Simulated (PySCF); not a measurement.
A side-by-side comparison of computed properties.

First species: C₅H₇O₂P.
SMILES: `C=C[P@]1(=O)C=C1OC`

Second species: C6H5FO.
Structure used (GFN2-xTB), in Å, numbered top down from 1:
```
atom  x, y, z in Å
O1     2.4279    0.3663   -0.3899
C2     1.1086    0.1284   -0.1993
C3     0.5342   -1.0437   -0.6794
C4    -0.8127   -1.2893   -0.4864
C5    -1.6110   -0.3784    0.1854
C6    -1.0595    0.7948    0.6718
C7     0.2838    1.0286    0.4723
F8     0.8521    2.1760    0.9396
H9     2.6623    1.2178    0.0045
H10    1.1642   -1.7459   -1.2008
H11   -1.2428   -2.2033   -0.8662
H12   -2.6609   -0.5771    0.3316
H13   -1.6507    1.5264    1.1990
```

Levels: CAM-B3LYP/def2-SVPD for dipole moment, HOMO energy, LUMO energy, HOMO–LUMO gap, static isotropic polarisability and electronic spatial extent ⟨r²⟩ about the centre of nuclear charge; TDDFT CAM-B3LYP/def2-SVPD for lowest singlet excitation; TDA CAM-B3LYP/def2-SVPD for lowest triplet excitation (Tamm–Dancoff); GFN2-xTB for rotational constant A and rotational constant C. Geometries: GFN2-xTB. Each species is one conformer at its optimised geometry, gas phase, non-relativistic unless stated; the electronic structure was computed with PySCF and density fitting.

Dipoles, sizes and rotational constants follow the conformer. The torsions of the flexible species, by atom-mapped SMILES:
- `[CH2:1]=[CH:2][P@:3]1(=[O:4])[CH:5]=[C:6]1[O:7][CH3:8]`: C1–C2–P3–O4 -1°, C5–C6–O7–C8 174°
- `[OH:1][c:2]1[cH:3][cH:4][cH:5][cH:6][c:7]1[F:8]`: H–O1–C2–C3 180°

(1) Which of the two has the higher HOMO energy, and by how much?

(2) Which of the two has the higher ⟨r²⟩, and by how much?

(3) Which has the higher LUMO energy?

(4) Which has the higher dipole moment?

(5) Which has the higher S1 energy?

(6) Which of the two has the higher rotational constant C, and by how much?

(7) Which has the higher rotational constant A?

(8) Which has the higher static isotropic polarisability?

Answers

(1) The second: -8.06 eV against -8.67 eV, a difference of 0.61 eV.

(2) The first: 1214 bohr² against 832 bohr², a difference of 382 bohr².

(3) The second: 0.61 eV against -0.11 eV, a difference of 0.72 eV.

(4) The first: 3.90 D against 0.96 D, a difference of 2.94 D.

(5) The first: 5.42 eV against 5.31 eV, a difference of 0.11 eV.

(6) The second: 1.344 GHz against 1.067 GHz, a difference of 0.277 GHz.

(7) The second: 3.344 GHz against 2.900 GHz, a difference of 0.444 GHz.

(8) The first: 88.4 au against 71.7 au, a difference of 16.7 au.

On the first: The principal polarisabilities are 72.2, 82.3 and 110.7 au; their mean is the isotropic value.

On the second: The vertical singlet–triplet gap S1 − T1 is 1.23 eV (TDDFT singlet less Tamm–Dancoff triplet; S1: HOMO→LUMO, weight 0.73; T1: HOMO→LUMO+1, weight 0.52, beside HOMO−1→LUMO, weight 0.30).

Timing: of two timed runs behind this (TDDFT CAM-B3LYP/def2-SVPD; inputs of 13 to 15 atoms), the shorter needed 32 s of wall time and the longer 2.2 min, on one thread (processor not recorded).
